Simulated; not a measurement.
Relaxation of C₂H₈ClIn (12 atoms, charge 0, multiplicity 1), to a largest force component of 0.03 eV/Å in at most 50 steps.

The calculation used an electronic-structure code, RKS PBE0-D4/def2-SVP.

```xyz
12
Properties=species:S:1:pos:R:3:forces:R:3
In -0.013 -0.142 -0.285 -0.02 -0.02 0.32
Cl -0.028 -0.474 2.120 -0.01 -0.13 -0.27
C 1.999 -0.041 -1.015 0.01 -0.01 -0.01
H 2.419 -1.058 -1.042 0.00 0.00 0.00
H 2.042 0.392 -2.024 0.00 0.00 0.00
H 2.598 0.566 -0.322 0.00 0.00 0.01
C -2.021 -0.058 -1.034 0.00 -0.01 -0.01
H -2.559 -0.960 -0.710 0.00 0.00 0.00
H -2.523 0.819 -0.601 0.01 0.01 0.01
H -2.044 0.012 -2.130 0.00 0.00 0.00
H 0.172 2.557 0.940 0.11 1.42 -1.13
H 0.127 1.990 1.384 -0.10 -1.26 1.07
```

Task: Where does it end, and by what steps?

Result: The run converged. After 6 steps the energy has fallen by 0.073 eV; H11 moved furthest, 0.33 Å.

| step | energy less start (eV) | largest force component (eV/Å) | accepted |
| --- | --- | --- | --- |
| 0 | 0.0000 | 1.423 | yes |
| 1 | -0.0664 | 0.095 | yes |
| 2 | -0.0681 | 0.079 | yes |
| 3 | -0.0702 | 0.203 | yes |
| 4 | -0.0723 | 0.073 | yes |
| 5 | -0.0728 | 0.032 | yes |
| 6 | -0.0731 | 0.004 | yes |

```xyz
12
Properties=species:S:1:pos:R:3
In 0.002 -0.183 -0.224
Cl -0.005 -0.745 2.104
C 2.010 -0.045 -0.970
H 2.422 -1.060 -1.071
H 2.047 0.457 -1.946
H 2.621 0.508 -0.243
C -2.002 -0.020 -0.974
H -2.540 -0.953 -0.757
H -2.508 0.802 -0.447
H -2.021 0.172 -2.055
H 0.081 2.551 0.618
H 0.063 2.116 1.246
```

Whether the end is a true minimum wasn't checked by a vibrational analysis.

Time of the run: 16 s on 4 threads of Arm Neoverse V1 (shared host), peak memory 0.28 GiB.
